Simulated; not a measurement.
Reactions of `C[S][Al]([F])[SiH3]`.

Gas-phase electronic energies from the program, PBE0-D4/def2-TZVP geometries. CCSD(T)/CBS adds triple-zeta CCSD(T) − MP2 to the extrapolated MP2 energy (def2 sets, frozen cores). This one scheme is used for every species. Functionals use def2-TZVPP. For Li outer-core shells are correlated without core-valence functions, which leaves a few kJ/mol of doubt a bond. One conformer a species, not always the lowest.

```json
{"reaction": "`C[S][Al]([F])[SiH3]` + H₂O → `C[S][Al]([OH])[SiH3]` + H–F", "PBE0-D4 (kcal/mol)": "11.0", "HF/CBS(def2) (kcal/mol)": "13.2", "CCSD/CBS(def2) (kcal/mol)": "11.7", "CCSD(T)/CBS(def2) (kcal/mol)": "11.4"}
{"reaction": "`C[S][Al]([F])[SiH3]` + H–F → `C[S][Al]([F])[F]` + SiH₄", "PBE0-D4 (kcal/mol)": "-36.4", "HF/CBS(def2) (kcal/mol)": "-48.0", "CCSD/CBS(def2) (kcal/mol)": "-41.5", "CCSD(T)/CBS(def2) (kcal/mol)": "-40.5"}
{"reaction": "`C[S][Al]([F])[SiH3]` + `C[SiH]([AlH2])O[SiH3]` → `[AlH2][SiH]([SiH3])O[SiH3]` + `C[S][Al]([CH3])[F]`", "PBE0-D4 (kcal/mol)": "0.6", "HF/CBS(def2) (kcal/mol)": "2.0", "CCSD/CBS(def2) (kcal/mol)": "0.8", "CCSD(T)/CBS(def2) (kcal/mol)": "0.7"}
{"reaction": "`C[S][Al]([F])[SiH3]` + CH₄ → `C[S][Al]([CH3])[F]` + SiH₄", "PBE0-D4 (kcal/mol)": "4.6", "HF/CBS(def2) (kcal/mol)": "0.6", "CCSD/CBS(def2) (kcal/mol)": "2.0", "CCSD(T)/CBS(def2) (kcal/mol)": "2.4"}
{"reaction": "`C[S][Al]([F])[SiH3]` + NH₃ → `[NH2][Al]([F])[SiH3]` + CH₃SH", "PBE0-D4 (kcal/mol)": "4.5", "HF/CBS(def2) (kcal/mol)": "-0.1", "CCSD/CBS(def2) (kcal/mol)": "2.5", "CCSD(T)/CBS(def2) (kcal/mol)": "3.3"}
{"reaction": "`C[S][Al]([F])[SiH3]` + `[Li][F]` → `[F][Al]([F])[SiH3]` + `[Li][S]C`", "PBE0-D4 (kcal/mol)": "0.3", "HF/CBS(def2) (kcal/mol)": "-8.2", "CCSD/CBS(def2) (kcal/mol)": "-2.7", "CCSD(T)/CBS(def2) (kcal/mol)": "-1.9"}
{"reaction": "`C[S][Al]([F])[SiH3]` + `N=C([SiH3])S` → `N=C([SiH3])S[SiH3]` + `C[S][AlH][F]`", "PBE0-D4 (kcal/mol)": "-7.7", "HF/CBS(def2) (kcal/mol)": "-9.8", "CCSD/CBS(def2) (kcal/mol)": "-9.3", "CCSD(T)/CBS(def2) (kcal/mol)": "-9.5"}
{"reaction": "`C[S][Al]([F])[SiH3]` + NH₃ → `C[S][Al]([NH2])[F]` + SiH₄", "PBE0-D4 (kcal/mol)": "-15.8", "HF/CBS(def2) (kcal/mol)": "-24.0", "CCSD/CBS(def2) (kcal/mol)": "-19.9", "CCSD(T)/CBS(def2) (kcal/mol)": "-19.2"}
{"reaction": "`C[S][Al]([F])[SiH3]` + `[NH2][AlH][OH]` → `C[O][AlH][NH2]` + `[F][Al]([SiH3])[SH]`", "PBE0-D4 (kcal/mol)": "9.5", "HF/CBS(def2) (kcal/mol)": "5.1", "CCSD/CBS(def2) (kcal/mol)": "9.5", "CCSD(T)/CBS(def2) (kcal/mol)": "10.2"}
{"reaction": "`C[S][Al]([F])[SiH3]` + H₂O → `[OH][Al]([F])[SiH3]` + CH₃SH", "PBE0-D4 (kcal/mol)": "-5.9", "HF/CBS(def2) (kcal/mol)": "-12.2", "CCSD/CBS(def2) (kcal/mol)": "-8.2", "CCSD(T)/CBS(def2) (kcal/mol)": "-7.3"}
```

Largest T1 diagnostic: 0.014, for `N=C([SiH3])S[SiH3]`.

Wall-clock times of runs on species here (2 to 14 atoms): PBE0-D4/def2-TZVPP single point (24 runs), 0.15 to 7.5 s each on 2 to 4 threads; PBE0-D4/def2-TZVP relaxation (24 runs), 0.76 s to 1.9 min each on 2 to 4 threads; CCSD(T)/def2-TZVPP single point (24 runs), 0.25 s to 13 min each on 2 to 4 threads, plus one NVIDIA H100 GPU for 2 of the runs; PBE0-D4/def2-TZVP vibrational analysis (18 runs), 0.8 s to 4.4 min each on 2 to 4 threads. They ran on various AMD EPYC, Arm Neoverse and Intel Xeon processors (where recorded). Some hosts and some GPUs were shared with other jobs. The program was a development build.
